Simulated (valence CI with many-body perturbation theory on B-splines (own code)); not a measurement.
## E1 transitions of Hs LXXV

Computed by configuration interaction combined with many-body perturbation theory (CI+MBPT): six valence electrons over a frozen Dirac-Fock core [Ar] 3d10, a basis of 9 s, 9 p, 8 d, 6 f, 3 g, 1 h functions for each j, with the one-electron correlation potential Σ1, the two-electron term Σ2, the three-electron term Σ3, Breit, model QED; selected CI, second order for the rest, scaled by the run's own slope (own B-spline code, finite nucleus).

The last digits are not significant, and no measured levels were compared; by estimate large intervals hold to a few tenths of a per cent, small ones and those within an open d or f shell to about a per cent. Among the levels kept, up to 690 cm⁻¹ of a level comes from second order outside the variational space, and about a tenth of that is noise between levels of different J, which matters for small intervals.

Lines 1 to 50 of 167 in falling wavelength, among levels below 1072.9 eV, chosen from the strongest by gf and those to the six lowest levels. Wavelengths and rates use the calculated energies. Electric multipoles are in the length gauge with retardation, E1 and E2 with the static RPA response of the core. Weak lines are less certain than strong ones. Lines between different terms over intervals too small for the method are left out, as are lines whose strength nearly cancels. The highest levels of a list are the least certain.

Levels are named by their leading jj configuration (3d3/2^4 stands for four electrons in 3d with j = 3/2), which in mixed levels can hold well under half, so a name can repeat and another be missing. Letters in brackets count levels of one name in rising energy.

| λ vac (nm) | Upper | Lower | A (s⁻¹) | log gf | Branch % |
| --- | --- | --- | --- | --- | --- |
| 6.283 | (4s 4p1/2^2 4p3/2^3) J=2 | (4s^2 4p1/2 4p3/2^3) J=2 | 2.76e+10 | -1.09 | 0.3 |
| 6.057 | (4s 4p1/2^2 4p3/2^3) J=2 | (4s^2 4p1/2 4p3/2^3) J=1 | 2.53e+10 | -1.16 | 0.3 |
| 5.856 | (4s 4p1/2^2 4p3/2^3) J=2 | (4s^2 4p1/2^2 4p3/2 4f5/2) J=1 | 2.14e+10 | -1.26 | 0.2 |
| 5.767 | (4s 4p1/2^2 4p3/2^3) J=2 | (4s^2 4p1/2^2 4p3/2 4f5/2) J=2 | 8.07e+09 | -1.70 | 0.1 |
| 5.682 | (4s 4p1/2^2 4p3/2^3) J=1 | (4s^2 4p1/2 4p3/2^3) J=2 | 8.75e+10 | -0.90 | 0.5 |
| 5.496 | (4s 4p1/2^2 4p3/2^3) J=1 | (4s^2 4p1/2 4p3/2^3) J=1 | 1.38e+10 | -1.73 | 0.1 |
| 5.330 | (4s 4p1/2^2 4p3/2^3) J=1 | (4s^2 4p1/2^2 4p3/2 4f5/2) J=1 | 9.33e+09 | -1.92 | 0.1 |
| 5.256 | (4s 4p1/2^2 4p3/2^3) J=1 | (4s^2 4p1/2^2 4p3/2 4f5/2) J=2 | 2.52e+10 | -1.50 | 0.1 |
| 5.062 | (4s^2 4p1/2^2 4d3/2 4f5/2) J=3 | (4s^2 4p1/2^2 4p3/2 4f7/2) J=4 | 1.27e+09 | -2.47 | 0.0 |
| 4.775 | (4s^2 4p1/2^2 4d3/2 4f5/2) J=4 | (4s^2 4p1/2^2 4p3/2 4f5/2) J=4 | 1.44e+10 | -1.35 | 14.9 |
| 4.758 | (4s^2 4p1/2^2 4d3/2 4f5/2) J=2 | (4s^2 4p1/2 4p3/2^3) J=2 | 3.99e+09 | -2.17 | 0.5 |
| 4.690 | (4s^2 4p1/2 4p3/2^2 4d3/2) J=1 | (4s^2 4p1/2 4p3/2^3) J=2 | 3.66e+10 | -1.44 | 2.3 |
| 4.667 | (4s^2 4p1/2 4p3/2^2 4d3/2) J=2 [a] | (4s^2 4p1/2 4p3/2^3) J=2 | 8.09e+09 | -1.88 | 1.5 |
| 4.628 | (4s^2 4p1/2^2 4d3/2 4f5/2) J=2 | (4s^2 4p1/2 4p3/2^3) J=1 | 1.58e+10 | -1.60 | 1.9 |
| 4.620 | (4s^2 4p1/2^2 4d3/2 4d5/2) J=3 | (4s^2 4p1/2^2 4p3/2 4d5/2) J=3 | 9.49e+09 | -1.67 | 0.8 |
| 4.620 | (4s^2 4p1/2 4p3/2^2 4d3/2) J=3 [a] | (4s^2 4p1/2 4p3/2^3) J=2 | 6.75e+09 | -1.82 | 1.0 |
| 4.617 | (4s^2 4p1/2^2 4d3/2 4d5/2) J=2 | (4s^2 4p1/2^2 4p3/2 4d5/2) J=1 | 1.52e+10 | -1.61 | 1.0 |
| 4.570 | (4s^2 4p1/2^2 4d3/2 4d5/2) J=4 | (4s^2 4p1/2^2 4p3/2 4d5/2) J=3 | 6.01e+09 | -1.77 | 1.3 |
| 4.563 | (4s^2 4p1/2 4p3/2^2 4d3/2) J=1 | (4s^2 4p1/2 4p3/2^3) J=1 | 6.35e+09 | -2.23 | 0.4 |
| 4.550 | (4s^2 4p1/2 4p3/2^2 4d3/2) J=3 [a] | (4s^2 4p1/2^2 4p3/2 4f5/2) J=4 | 5.82e+09 | -1.90 | 0.9 |
| 4.539 | (4s^2 4p1/2 4p3/2^2 4d3/2) J=0 | (4s^2 4p1/2 4p3/2^3) J=1 | 5.37e+10 | -1.78 | 51.8 |
| 4.529 | (4s^2 4p1/2^2 4d3/2 4d5/2) J=1 | (4s^2 4p1/2^2 4p3/2 4d5/2) J=1 | 1.56e+10 | -1.84 | 0.8 |
| 4.522 | (4s^2 4p1/2^2 4p3/2 4d3/2) J=1 | (4s^2 4p1/2^2 4p3/2^2) J=0 | 3.36e+10 | -1.51 | 29.5 |
| 4.509 | (4s^2 4p1/2^2 4d3/2 4f5/2) J=2 | (4s^2 4p1/2^2 4p3/2 4f5/2) J=1 | 6.96e+09 | -1.97 | 0.8 |
| 4.508 | (4s^2 4p1/2^2 4d3/2 4f5/2) J=4 | (4s^2 4p1/2^2 4p3/2 4f5/2) J=3 | 1.31e+10 | -1.45 | 13.6 |
| 4.500 | (4s^2 4p1/2^2 4d3/2 4d5/2) J=2 | (4s^2 4p1/2^2 4p3/2 4d5/2) J=3 | 2.59e+10 | -1.41 | 1.7 |
| 4.481 | (4s^2 4p1/2^2 4d3/2 4f5/2) J=3 | (4s^2 4p1/2 4p3/2^3) J=2 | 1.76e+10 | -1.43 | 0.6 |
| 4.456 | (4s^2 4p1/2^2 4d3/2 4f5/2) J=2 | (4s^2 4p1/2^2 4p3/2 4f5/2) J=2 | 1.14e+09 | -2.77 | 0.1 |
| 4.448 | (4s^2 4p1/2 4p3/2^2 4d3/2) J=1 | (4s^2 4p1/2^2 4p3/2 4f5/2) J=1 | 6.48e+09 | -2.24 | 0.4 |
| 4.427 | (4s^2 4p1/2 4p3/2^2 4d3/2) J=2 [a] | (4s^2 4p1/2^2 4p3/2 4f5/2) J=1 | 1.41e+10 | -1.68 | 2.6 |
| 4.427 | (4s^2 4p1/2^2 4d3/2 4f5/2) J=2 | (4s^2 4p1/2^2 4p3/2 4f5/2) J=3 | 1.79e+10 | -1.58 | 2.2 |
| 4.425 | (4s^2 4p1/2 4p3/2^2 4d3/2) J=0 | (4s^2 4p1/2^2 4p3/2 4f5/2) J=1 | 4.63e+10 | -1.87 | 44.7 |
| 4.415 | (4s^2 4p1/2^2 4d3/2 4f5/2) J=3 | (4s^2 4p1/2^2 4p3/2 4f5/2) J=4 | 1.69e+10 | -1.46 | 0.6 |
| 4.414 | (4s^2 4p1/2^2 4d3/2^2) J=2 | (4s^2 4p1/2^2 4p3/2 4d3/2) J=3 | 3.81e+10 | -1.25 | 28.1 |
| 4.410 | (4s^2 4p1/2^2 4d3/2^2) J=2 | (4s^2 4p1/2^2 4p3/2 4d3/2) J=1 | 4.52e+10 | -1.18 | 33.3 |
| 4.396 | (4s^2 4p1/2 4p3/2^2 4d3/2) J=1 | (4s^2 4p1/2^2 4p3/2 4f5/2) J=2 | 1.44e+10 | -1.90 | 0.9 |
| 4.390 | (4s^2 4p1/2^2 4p3/2 4d3/2) J=2 | (4s^2 4p1/2^2 4p3/2^2) J=2 | 4.87e+10 | -1.15 | 100.0 |
| 4.376 | (4s^2 4p1/2 4p3/2^2 4d3/2) J=2 [a] | (4s^2 4p1/2^2 4p3/2 4f5/2) J=2 | 2.27e+09 | -2.49 | 0.4 |
| 4.361 | (4s^2 4p1/2^2 4d3/2 4f5/2) J=1 | (4s^2 4p1/2 4p3/2^3) J=2 | 1.03e+10 | -2.06 | 0.3 |
| 4.352 | (4s^2 4p1/2^2 4d3/2 4d5/2) J=3 | (4s^2 4p1/2^2 4p3/2 4d5/2) J=2 | 3.13e+10 | -1.21 | 2.7 |
| 4.347 | (4s^2 4p1/2 4p3/2^2 4d3/2) J=2 [a] | (4s^2 4p1/2^2 4p3/2 4f5/2) J=3 | 8.47e+09 | -1.92 | 1.6 |
| 4.334 | (4s^2 4p1/2 4p3/2^2 4d3/2) J=3 [a] | (4s^2 4p1/2^2 4p3/2 4f5/2) J=2 | 1.95e+10 | -1.41 | 3.0 |
| 4.327 | (4s^2 4p1/2 4p3/2^2 4d3/2) J=2 [b] | (4s^2 4p1/2 4p3/2^3) J=2 | 1.56e+10 | -1.66 | 1.1 |
| 4.306 | (4s^2 4p1/2 4p3/2^2 4d3/2) J=3 [a] | (4s^2 4p1/2^2 4p3/2 4f5/2) J=3 | 6.25e+09 | -1.92 | 1.0 |
| 4.303 | (4s^2 4p1/2^2 4d3/2^2) J=2 | (4s^2 4p1/2^2 4p3/2 4d3/2) J=2 | 5.23e+10 | -1.14 | 38.6 |
| 4.284 | (4s^2 4p1/2^2 4p3/2 4d3/2) J=1 | (4s^2 4p1/2^2 4p3/2^2) J=2 | 8.03e+10 | -1.18 | 70.5 |
| 4.280 | (4s^2 4p1/2^2 4p3/2 4d3/2) J=3 | (4s^2 4p1/2^2 4p3/2^2) J=2 | 1.59e+10 | -1.51 | 100.0 |
| 4.266 | (4s^2 4p1/2^2 4p3/2 4f5/2) J=2 | (4s^2 4p1/2^2 4p3/2 4d5/2) J=1 | 6.30e+09 | -2.07 | 0.5 |
| 4.251 | (4s^2 4p1/2^2 4d3/2 4f5/2) J=1 | (4s^2 4p1/2 4p3/2^3) J=1 | 8.18e+09 | -2.18 | 0.2 |
| 4.245 | (4s^2 4p1/2^2 4d3/2 4d5/2) J=2 | (4s^2 4p1/2^2 4p3/2 4d5/2) J=2 | 1.80e+09 | -2.61 | 0.1 |

Run time: the run behind this took 12 min of wall time on one thread of Intel Xeon at 2.3 GHz. The host was shared with other jobs, which can slow a run.
